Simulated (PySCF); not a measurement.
Results of a calculation; reference values are marked as such.
**Si2GeH6OF**

Si2GeH6OF is a small molecule (built as: Si site whose three back bonds go to SiH3, OGeH3, F), neutral, doublet. The structure, one conformer, was relaxed in the gas phase by PBE0-D3(BJ)/def2-SVP. No frequency run checks that it is a minimum.

SMILES: F[Si]([SiH3])[O][GeH3]

Coordinates in Å:
```
Si1     0.899    0.794    0.023
Si2    -0.420    1.735   -1.706
O3      0.620   -0.831    0.062
Ge4     0.229   -2.000    1.365
F5      0.355    1.389    1.454
H6     -0.231    3.217   -1.713
H7      0.058    1.171   -3.004
H8     -1.872    1.418   -1.527
H9      0.431   -3.382    0.731
H10    -1.231   -1.772    1.786
H11     1.194   -1.766    2.538
```

EPR values by unrestricted B3LYP, IGLO-III on F O Si, def2-TZVP-core on Ge, pcH-1 on H (-core: s and p functions uncontracted, three tight s functions added).

Task: Predict g and the largest hyperfine couplings. Where does the spin sit?

Result: g = 2.0001, 2.0024, 2.0028. The spin sits on Si1 (75 %, bonded to 1 F + 1 O + 1 Si) by Mulliken populations.
```
atom  isotope  isotropic (MHz)  dipolar, principal values (MHz)
 Si1     29Si           -668.6               -124.5, 59.8, 64.8
  F5      19F            145.2             -104.5, -99.1, 203.6
 Si2     29Si           -205.7                -43.1, 20.2, 22.9
  H8       1H             54.0                  -3.4, -0.1, 3.5
  O3      17O            -28.9                -27.6, 13.1, 14.5
  H7       1H             -5.9                  -3.2, -1.2, 4.4
```

Task: How do the isotropic couplings move with BHandHLYP?

Result: Si1 -668.6 to -701.6 MHz, F5 145.2 to 174.7 MHz, Si2 -205.7 to -203.2 MHz, H8 54.0 to 54.2 MHz.

Hyperfine couplings lack scalar relativity, which matters from Cu on.

The 2 runs behind this took 3.4 min in all, one thread each of Intel Xeon 6975P-C on a shared host, launched as `OMP_NUM_THREADS=1 python cluster_run.py task.json out`.
